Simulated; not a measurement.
Ideal-gas functions of H6OSiSn (`[SiH3][O][SnH3]`) at 500 K and 1 bar, from a frequency run at PBE0-D4/def2-TZVP.

Molar mass 168.84 g/mol, point group Cs (symmetry number 1), electronic degeneracy 1, moments of inertia 19.487, 314.602, 320.176 u Å². Harmonic wavenumbers (cm⁻¹, unscaled): 15, 30, 98, 453, 508, 518, 698, 701, 703, 726, 733, 951, 959, 990, 1017, 1958, 1961, 1983, 2187, 2194, 2225.

Use S(trans) = R[1.5 ln M + 2.5 ln T − 1.1517]; rotational temperatures θ = 24.2544 K / I; S(rot) = R[ln(√π/σ · √(T³/θAθBθC)) + 1.5]; for each mode x = 1.438777 ν̃/T, S = R[x/(eˣ − 1) − ln(1 − e⁻ˣ)] and H = RT x/(eˣ − 1); 1 cm⁻¹ = 0.0119627 kJ/mol; R = 8.31446 J/(mol·K).

By hand: the entropy, in J/(mol·K).

Translation 183.6. Rotation: θ = 1.2446, 0.0771, 0.0758 K, giving 115.2. Vibration, mode by mode: 34.45, 28.68, 18.87, 6.68, 5.86, 5.72, 3.79, 3.76, 3.74, 3.55, 3.50, 2.13, 2.09, 1.95, 1.84, 0.20, 0.20, 0.19, 0.11, 0.11, 0.10, in all 127.5. Electronic 0.0. Sum 426.3 J/(mol·K).

By hand: H − E and G − E in kJ/mol, counted from the electronic energy.

Zero-point energy ½ × 21608 × 0.0119627 = 129.2; thermal vibration 27.0; translation, rotation and pV give 4 RT = 16.6. H − E = 172.8 kJ/mol, and G − E = 172.8 − 500 × 426.3/1000 = -40.4 kJ/mol.

Vibration gives 30 % of the entropy, 82.0 J/(mol·K) of it from the modes under 150 cm⁻¹: soft modes count most, and the harmonic formula is weakest for them.

Wall-clock times of runs on this molecule (9 atoms): PBE0-D4/def2-TZVP relaxation, 27 s; PBE0-D4/def2-TZVP vibrational analysis, 1.7 min. They ran on 2 threads (processor not recorded). The program was a development build.
